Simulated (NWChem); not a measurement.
C3H2F2O; SMILES FC1=C(F)OC1

```xyz
8

F      0.9026     1.7847     0.0000
C      0.1250     0.7245     0.0000
C      0.2403    -0.6056     0.0000
F      1.1409    -1.5366     0.0000
O     -1.0840    -0.9282     0.0000
C     -1.3605     0.5064     0.0000
H     -1.9141     0.7848     0.9087
H     -1.9141     0.7848    -0.9087
```
Atoms are numbered in this order, from 1.

All runs: NWChem. Coordinates come from a PBE0/def2-SVP optimisation. Level: PBE/def2-SVP with COSMO at NWChem's default radii, gas-phase geometry; rows give the dielectric constant.

```tsv
dielectric constant	electrostatic solvation energy (kcal/mol)	dipole in solution (D)
3.9	-1.9	1.67
7.6	-2.2	1.72
25.0	-2.5	1.77
46.7	-2.6	1.78
78.4	-2.6	1.78
```
